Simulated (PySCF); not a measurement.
## Gas-phase XPS of (MeBe-mu-H)2, computed

(MeBe-mu-H)2, C₂H₈Be₂.
Structure used (PBE0-D3(BJ)/def2-SVP), in Å, numbered top down from 1:
```xyz
12
C2H8Be2 angstrom
Be     0.3340    0.2188    0.9236
C      0.8618    0.5785    2.4829
H     -0.7500   -0.6526    0.4152
Be    -0.3311   -0.1985   -0.9296
C     -0.8594   -0.5780   -2.4839
H      0.7514    0.6739   -0.4209
H      1.8734    1.0165    2.5166
H      0.8591   -0.3054    3.1447
H      0.1855    1.3134    2.9595
H     -0.2983   -1.4477   -2.8764
H     -0.7009    0.2396   -3.2077
H     -1.9258   -0.8584   -2.5240
```

Method used: delta-SCF UKS SCAN, pcX-2 on the ionised atom, pcseg-1 elsewhere, spin-free X2C in PySCF 2.14.0. Each binding energy is the total energy of the core-ionised species, with the hole localised on one atom, minus that of the ground state; both are solved self-consistently, so orbital relaxation is included.

**Question.** Give the core binding energies atom by atom.

**Answer.** 
| atom(s) | bonded to | level | binding energy (eV) | count |
| --- | --- | --- | --- | --- |
| Be1/Be4 | C and 2 H | Be 1s | 119.97 | 2 |
| C2/C5 | 3 H and Be | C 1s | 289.45 | 2 |

**Question.** Express the binding energy of C 1s of C2/C5 in atomic units and per mole.

**Answer.** 289.45 eV = 10.6371 Eh = 27928 kJ/mol.

**Question.** What is the longest wavelength that can ionise C 1s of C2/C5 vertically?

**Answer.** λ = hc/E = 12398.42 eV Å / 289.45 eV = 42.834 Å.

Atoms equivalent by their bonding share one computed value, that of the first of them. Geometry: PBE0-D3(BJ)/def2-SVP; no solvent, vibrations or thermal averaging.

Timing: the PySCF run behind this (12 atoms in its input) took 9.1 s of wall time on one thread (processor not recorded).
